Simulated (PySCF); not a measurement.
PySCF was given this input:
```python
from pyscf import gto, scf, mp

mol = gto.M(
    atom='''
Si    0.000000   -0.000000    0.000000
F     0.885523    0.904021    0.922295
F    -0.913890   -0.912438    0.885605
F    -0.894010    0.904082   -0.914011
F     0.922377   -0.895666   -0.893889
''',
    basis='sto-3g',
    charge=0,
    spin=0,
    verbose=4,
)

mf = scf.RHF(mol)
mf.kernel()

pt = mp.MP2(mf)
pt.kernel()
print('E(MP2) = %.10f' % pt.e_tot)
```

**Question.** What does this run give for the SCF-reference dipole moment, SCF-reference HOMO-LUMO gap, SCF-reference HOMO energy, total energy, nuclear repulsion energy, MP2 correlation energy?

**Answer.** 
```yaml
SCF-reference dipole moment: 0.00 D
SCF-reference HOMO-LUMO gap: 24.05 eV
SCF-reference HOMO energy: -12.02 eV
total_energy: -677.9352 Eh
nuclear_repulsion_energy: 270.8960 Eh
MP2 correlation energy: -0.0892 Eh
```
